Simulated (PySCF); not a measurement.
Problem. Write Cartesian coordinates for `C=CCN(C)C(=O)CCCl` as optimised with GFN2-xTB.

Solution. 
```xyz
22
C7H12ClNO angstrom
C     -3.642    0.576   -0.731
C     -2.422    0.804   -0.281
C     -1.603   -0.192    0.480
N     -0.281   -0.357   -0.104
C     -0.213   -0.936   -1.424
C      0.800    0.064    0.590
O      0.712    0.556    1.700
C      2.142   -0.126   -0.105
C      3.255    0.415    0.776
Cl     4.836    0.171   -0.007
H     -4.204    1.325   -1.260
H     -4.138   -0.368   -0.571
H     -1.938    1.757   -0.445
H     -1.439    0.171    1.501
H     -2.110   -1.161    0.522
H     -1.224   -1.169   -1.752
H      0.227   -0.244   -2.145
H      0.374   -1.858   -1.424
H      2.306   -1.189   -0.298
H      2.139    0.396   -1.063
H      3.279   -0.100    1.736
H      3.135    1.485    0.944
```

Any rigid rotation of these coordinates is as good. Atoms count from 1 in this order. Of the pairs four or more bonds apart, O7···H14 is among the closest relative to their van der Waals radii: 2.20 Å, 81 % of the sum of Bondi's values. N4 (amide nitrogen) is planar (angles 123.8°, 119.0° and 117.1°, sum 360.0°, 0.01 Å off the plane of its three neighbours). The C–C distances run from 1.320 Å (C1=C2, drawn double) to 1.523 Å (C6–C8, drawn single), a spread of 0.203 Å. The C–N distances run from 1.352 Å (N4–C6, drawn single) to 1.454 Å (C3–N4, drawn single), a spread of 0.102 Å.

Bonds between heavy atoms (Å): C1=C2 1.320, C2–C3 1.498, C3–N4 1.454, N4–C5 1.443, N4–C6 1.352, C6=O7 1.217, C6–C8 1.523, C8–C9 1.519, C9–Cl10 1.781.

The geometry is computed with GFN2-xTB (gas phase).

Point group: C1 (no symmetry element, even within 0.4 Å). Stationary, but not proved a minimum. The numbers are those of one conformer (C1–C2–C3–N4 128°, C2–C3–N4–C5 -66°, C3–N4–C6–O7 1°, N4–C6–C8–C9 179°, C6–C8–C9–Cl10 179°).

Run time: the PBE0/pcSseg-1 NMR shielding run behind this (22 atoms in its input) took 81 s on one thread (processor not recorded).
